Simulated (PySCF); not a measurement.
PySCF was given this input:
```python
from pyscf import gto, scf, dft

mol = gto.Mole()
mol.atom = '''
    P    -0.00000000   -0.00000000   -0.98489567
    P     0.00000000    0.00000000    0.98489567
'''
mol.basis = 'pcseg-1'
mol.charge = 1
mol.spin = 1
mol.verbose = 3
mol.build()

mf = dft.UKS(mol)
mf.xc = 'camb3lyp'
mf.kernel()
```

### Question
Give the total energy at the level CAMB3LYP/pcseg-1.

### Answer
-682.264599 Ha

### Question
What HOMO energy does CAMB3LYP/pcseg-1 give?

### Answer
-16.21 eV

### Question
What <S^2> does CAMB3LYP/pcseg-1 give?

### Answer
0.760

### Question
What nuclear repulsion energy does CAMB3LYP/pcseg-1 give?

### Answer
60.4454 Eh

These values belong to the state on which the SCF converged, with the hole in the σ orbital (²Σg⁺). The known ground state of P2+ is ²Πu, with the hole in a π orbital.
